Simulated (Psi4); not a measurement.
furan (C4H4O), singlet, geometry from GFN2-xTB.

The Psi4 input:
```
memory 2 GB

molecule {
0 1
O    -0.00798452   -0.00251073    1.15090764
C    -0.00772947    1.07855182    0.35476202
C     0.00283925   -1.08008955    0.35012622
C     0.00316098    0.71058145   -0.95411083
C     0.01009858   -0.70641198   -0.95715390
H    -0.01572036    2.03941226    0.82982610
H     0.00426721   -2.04301371    0.82105887
H     0.00592920    1.35759045   -1.80703656
H     0.01918407   -1.34969359   -1.81285061
}

set {
  basis sto-3g
}

energy('mp2.5')
print_variables()
```

**Question.** What does this run give for the number of basis functions, total energy, nuclear repulsion energy?

**Answer.** 
The number of basis functions is 29, the total energy is -226.0469 Eh and the nuclear repulsion energy comes out as 162.2115 Eh.
